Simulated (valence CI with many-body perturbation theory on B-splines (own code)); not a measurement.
## E1 transitions of Og CVI

Method: valence CI with perturbative core correlation (CI+MBPT): three valence electrons over a frozen Dirac-Fock core [Ne], radial functions for each j: 11 s, 11 p, 10 d, 8 f, 5 g, 2 h, with the one-electron correlation potential Σ1, the two-electron term Σ2, the three-electron term Σ3, Breit, model QED; selected CI, second order for the rest, scaled by the run's own slope (own B-spline code, finite nucleus).

No measured spectrum was set against this ion. As an estimate, large intervals hold to a few tenths of a per cent, small ones and those within an open d or f shell to about a per cent. The start configuration was taken from a lighter ion of the sequence.

Lines 201 to 250 of 545 in falling wavelength, among levels below 121620 × 10³ cm⁻¹, chosen from the strongest by gf and those to the six lowest levels. Wavelengths and rates use the calculated energies. Electric multipoles are in the length gauge, E1 and E2 with the static RPA response of the core. Weak lines are less certain than strong ones. Lines between different terms over intervals too small for the method are left out, as are lines whose strength nearly cancels. The highest levels of a list are the least certain.

Levels are named by their leading jj configuration (3d3/2^4 stands for four electrons in 3d with j = 3/2), which in mixed levels can hold well under half, so a name can repeat and another be missing. Letters in brackets count levels of one name in rising energy.

| λ vac (nm) | Upper | Lower | A (s⁻¹) | S (a.u.) with core polarisation | S without |
| --- | --- | --- | --- | --- | --- |
| 0.2789 | (3p3/2 3d3/2 3d5/2) J=9/2 [b] | (3s 3d3/2 3d5/2) J=7/2 [b] | 2.26e+14 | 2.42e-02 | 2.44e-02 |
| 0.2788 | (3p3/2 3d3/2 3d5/2) J=1/2 [a] | (3s 3d3/2 3d5/2) J=3/2 [a] | 1.35e+14 | 2.89e-03 | 2.92e-03 |
| 0.2788 | (3p3/2 3d3/2 3d5/2) J=5/2 [b] | (3s 3d3/2 3d5/2) J=3/2 [a] | 1.40e+14 | 8.96e-03 | 9.05e-03 |
| 0.2788 | (3s 3p3/2 3d3/2) J=3/2 [b] | (3s^2 3d3/2) J=3/2 | 1.57e+14 | 6.72e-03 | 6.78e-03 |
| 0.2787 | (3p3/2^2 3d5/2) J=7/2 | (3s 3p3/2 3d5/2) J=7/2 [a] | 1.44e+14 | 1.23e-02 | 1.24e-02 |
| 0.2787 | (3p3/2^2 3d5/2) J=3/2 | (3s 3p3/2 3d5/2) J=3/2 [b] | 1.66e+14 | 7.10e-03 | 7.17e-03 |
| 0.2787 | (3p3/2^2 3d5/2) J=9/2 | (3s 3p3/2 3d5/2) J=7/2 [a] | 3.18e+13 | 3.39e-03 | 3.43e-03 |
| 0.2786 | (3p1/2 3p3/2 3d5/2) J=7/2 [a] | (3s 3p1/2 3d5/2) J=5/2 [a] | 1.93e+14 | 1.65e-02 | 1.67e-02 |
| 0.2786 | (3p3/2^3) J=3/2 | (3s 3p3/2^2) J=3/2 | 5.56e+14 | 2.37e-02 | 2.40e-02 |
| 0.2786 | (3s 3p3/2 3d5/2) J=7/2 [b] | (3s^2 3d5/2) J=5/2 | 3.58e+14 | 3.06e-02 | 3.09e-02 |
| 0.2785 | (3p3/2 3d3/2 3d5/2) J=5/2 [a] | (3s 3d3/2 3d5/2) J=7/2 [a] | 2.04e+13 | 1.30e-03 | 1.32e-03 |
| 0.2785 | (3p1/2 3d3/2^2) J=5/2 | (3p1/2^2 3d3/2) J=3/2 | 7.12e+13 | 4.55e-03 | 4.61e-03 |
| 0.2785 | (3p3/2 3d3/2 3d5/2) J=3/2 [c] | (3s 3d3/2 3d5/2) J=3/2 [b] | 1.39e+14 | 5.95e-03 | 6.01e-03 |
| 0.2785 | (3p3/2^2 3d5/2) J=5/2 [b] | (3s 3p3/2 3d5/2) J=5/2 [b] | 3.61e+14 | 2.31e-02 | 2.33e-02 |
| 0.2785 | (3p3/2 3d3/2^2) J=5/2 | (3s 3d3/2^2) J=3/2 | 2.89e+14 | 1.85e-02 | 1.87e-02 |
| 0.2784 | (3p3/2 3d3/2 3d5/2) J=1/2 [b] | (3s 3d3/2 3d5/2) J=1/2 | 3.11e+14 | 6.62e-03 | 6.69e-03 |
| 0.2784 | (3p3/2^2 3d3/2) J=3/2 [b] | (3s 3p3/2 3d3/2) J=5/2 [b] | 2.49e+14 | 1.06e-02 | 1.07e-02 |
| 0.2784 | (3p3/2 3d3/2 3d5/2) J=5/2 [b] | (3s 3d3/2 3d5/2) J=7/2 [a] | 3.23e+13 | 2.06e-03 | 2.08e-03 |
| 0.2784 | (3s 3p1/2 3p3/2) J=3/2 [b] | (3s^2 3p1/2) J=1/2 | 9.71e+13 | 4.13e-03 | 4.17e-03 |
| 0.2783 | (3p3/2 3d3/2 3d5/2) J=7/2 [c] | (3s 3d3/2 3d5/2) J=9/2 | 2.84e+13 | 2.42e-03 | 2.44e-03 |
| 0.2783 | (3p3/2 3d3/2^2) J=1/2 | (3s 3d3/2^2) J=3/2 | 2.33e+14 | 4.96e-03 | 5.01e-03 |
| 0.2783 | (3p3/2^2 3d5/2) J=5/2 [b] | (3s 3p3/2 3d5/2) J=3/2 [b] | 2.14e+13 | 1.37e-03 | 1.38e-03 |
| 0.2781 | (3p1/2 3p3/2^2) J=5/2 | (3s 3p1/2 3p3/2) J=5/2 | 4.53e+13 | 2.89e-03 | 2.91e-03 |
| 0.2781 | (3p1/2 3p3/2 3d3/2) J=1/2 [b] | (3s 3p1/2 3d3/2) J=1/2 | 8.54e+13 | 1.81e-03 | 1.83e-03 |
| 0.2781 | (3p1/2 3p3/2 3d3/2) J=7/2 | (3s 3p1/2 3d3/2) J=5/2 | 2.68e+14 | 2.27e-02 | 2.30e-02 |
| 0.2781 | (3d3/2^2 3d5/2) J=5/2 [a] | (3p1/2 3d3/2 3d5/2) J=3/2 [b] | 2.84e+13 | 1.81e-03 | 1.83e-03 |
| 0.2781 | (3p3/2 3d3/2 3d5/2) J=3/2 [a] | (3s 3d3/2 3d5/2) J=5/2 [a] | 1.50e+14 | 6.38e-03 | 6.45e-03 |
| 0.2781 | (3p3/2 3d3/2 3d5/2) J=5/2 [d] | (3s 3d3/2 3d5/2) J=3/2 [b] | 7.86e+13 | 5.00e-03 | 5.05e-03 |
| 0.2780 | (3p3/2^2 3d5/2) J=1/2 | (3s 3p3/2 3d5/2) J=3/2 [a] | 3.63e+14 | 7.70e-03 | 7.78e-03 |
| 0.2780 | (3p3/2 3d3/2 3d5/2) J=5/2 [b] | (3s 3d3/2 3d5/2) J=5/2 [a] | 8.07e+13 | 5.13e-03 | 5.18e-03 |
| 0.2779 | (3p3/2 3d3/2 3d5/2) J=9/2 [b] | (3s 3d3/2 3d5/2) J=9/2 | 1.26e+14 | 1.33e-02 | 1.34e-02 |
| 0.2779 | (3p3/2^2 3d5/2) J=7/2 | (3s 3p3/2 3d5/2) J=5/2 [a] | 1.82e+14 | 1.54e-02 | 1.56e-02 |
| 0.2779 | (3s 3p3/2 3d3/2) J=5/2 [b] | (3s^2 3d3/2) J=3/2 | 6.08e+14 | 3.86e-02 | 3.90e-02 |
| 0.2779 | (3p3/2^3) J=3/2 | (3s 3p3/2^2) J=1/2 | 1.41e+14 | 5.97e-03 | 6.03e-03 |
| 0.2778 | (3p1/2 3p3/2 3d5/2) J=1/2 | (3s 3p1/2 3d5/2) J=3/2 | 8.51e+13 | 1.80e-03 | 1.82e-03 |
| 0.2777 | (3p1/2 3p3/2 3d3/2) J=1/2 [a] | (3p1/2^2 3p3/2) J=3/2 | 7.49e+13 | 1.58e-03 | 1.60e-03 |
| 0.2777 | (3p1/2^2 3p3/2) J=3/2 | (3s 3p1/2^2) J=1/2 | 5.54e+13 | 2.34e-03 | 2.37e-03 |
| 0.2777 | (3p1/2 3p3/2 3d5/2) J=7/2 [b] | (3s 3p1/2 3d5/2) J=7/2 | 2.71e+13 | 2.29e-03 | 2.31e-03 |
| 0.2775 | (3p3/2 3d3/2 3d5/2) J=1/2 [b] | (3s 3d3/2 3d5/2) J=3/2 [b] | 1.27e+14 | 2.67e-03 | 2.70e-03 |
| 0.2775 | (3p3/2^2 3d3/2) J=3/2 [b] | (3s 3p3/2 3d3/2) J=3/2 [b] | 1.07e+14 | 4.51e-03 | 4.56e-03 |
| 0.2775 | (3p3/2^2 3d5/2) J=5/2 [a] | (3s 3p3/2 3d5/2) J=7/2 [b] | 2.35e+14 | 1.49e-02 | 1.50e-02 |
| 0.2775 | (3p3/2^2 3d5/2) J=3/2 | (3s 3p3/2 3d5/2) J=1/2 | 8.03e+13 | 3.39e-03 | 3.42e-03 |
| 0.2775 | (3p3/2 3d3/2 3d5/2) J=3/2 [c] | (3s 3d3/2 3d5/2) J=5/2 [b] | 9.38e+13 | 3.96e-03 | 4.00e-03 |
| 0.2774 | (3p1/2 3p3/2^2) J=1/2 | (3s 3p1/2 3p3/2) J=3/2 [b] | 2.27e+14 | 4.78e-03 | 4.83e-03 |
| 0.2774 | (3p1/2 3p3/2 3d5/2) J=5/2 [b] | (3s 3p1/2 3d5/2) J=7/2 | 3.19e+13 | 2.02e-03 | 2.04e-03 |
| 0.2774 | (3p1/2 3p3/2 3d3/2) J=5/2 [a] | (3s 3p1/2 3d3/2) J=3/2 [a] | 9.40e+13 | 5.94e-03 | 6.00e-03 |
| 0.2773 | (3p1/2 3p3/2 3d5/2) J=3/2 [a] | (3s 3p1/2 3d5/2) J=5/2 [a] | 5.31e+13 | 2.24e-03 | 2.26e-03 |
| 0.2773 | (3d3/2^2 3d5/2) J=3/2 | (3p1/2 3d3/2 3d5/2) J=3/2 [b] | 1.48e+14 | 6.22e-03 | 6.30e-03 |
| 0.2773 | (3p3/2 3d3/2 3d5/2) J=9/2 [a] | (3p1/2 3p3/2 3d5/2) J=7/2 [b] | 7.92e+13 | 8.34e-03 | 8.42e-03 |
| 0.2773 | (3p1/2 3p3/2^2) J=3/2 | (3s 3p1/2 3p3/2) J=5/2 | 4.99e+13 | 2.10e-03 | 2.12e-03 |

A run of the calculation behind this took 80 s (wall time) on one thread of Arm Neoverse V1. The host was shared with other jobs, which can slow a run.
